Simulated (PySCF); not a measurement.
An unknown gives this computed stick spectrum. The calculation used TDDFT wB97X-D/def2-SVPD, vertical, gas phase, core orbitals frozen in the response in PySCF 2.14.0, density-fitted response routines. Geometries: GFN2-xTB, one conformer each.

| state | E (eV) | f | main configurations (H = HOMO, L = LUMO) |
| --- | --- | --- | --- |
| S1 | 6.22 | 0.012 | H→L (59%), H→L+2 (35%) |
| S2 | 6.66 | 0.044 | H→L+2 (44%), H→L (27%), H→L+1 (19%) |
| S3 | 7.48 | 0.042 | H→L+1 (56%), H→L+9 (10%), H→L+7 (10%) |
| S4 | 7.79 | 0.021 | H-1→L+1 (66%), H-1→L+5 (10%), H-1→L (9%) |
| S5 | 7.90 | 0.026 | H→L+3 (81%) |
| S6 | 8.00 | 0.069 | H-2→L (67%), H-2→L+2 (13%) |
| S7 | 8.05 | 0.0098 | H→L+5 (47%), H→L+7 (35%) |
| S8 | 8.23 | 0.039 | H→L+4 (75%), H→L+6 (16%) |

Triplets computed (Tamm–Dancoff): 5.86, 6.33, 7.26 eV.

Task: Which structure fits? All have the formula C3H9FSSi.
A. `C[Si](C)(S)CF`
B. `FC[SiH2]CCS`
C. `CC[Si@@H](F)SC`

Result: A. Its S1, at 6.22 eV, is the highest among the candidates; the nearest of the others has S1 at 5.79 eV. S1 is HOMO→LUMO (59%), HOMO→LUMO+2 (35%). Löwdin shares by element: HOMO sulfur 74%, silicon 8%, hydrogen 6% or more, carbon 4% or more; LUMO sulfur 44%, hydrogen 16% or more, silicon 10%, carbon 5% or more (atoms not listed hold the other 25%). At the same level the other candidates give, for their lowest levels:
- `CC[Si@@H](F)SC`: 5.79 eV (f 0.001); 6.70 eV (f 0.048); 7.08 eV (f 0.033); 7.48 eV (f 0.021); 7.59 eV (f 0.005); T1 5.43 eV; HOMO -8.86, LUMO 1.78 eV
- `FC[SiH2]CCS`: 5.55 eV (f 0.003); 6.32 eV (f 0.045); 7.39 eV (f 0.012); 7.55 eV (f 0.031); 7.63 eV (f 0.053); T1 5.18 eV; HOMO -8.67, LUMO 1.74 eV

Conformer computed: `[CH3:1][Si:2]([CH3:3])([SH:4])[CH2:5][F:6]`: C1–Si2–C5–F6 63°, H–S4–Si2–C1 -62°.

Run times: 3 timed runs behind this (TDDFT wB97X-D/def2-SVPD; inputs of 15 atoms) took 65 to 79 s of wall time each, on one thread of Arm Neoverse N1. The hosts were shared with other jobs, which can slow a run.
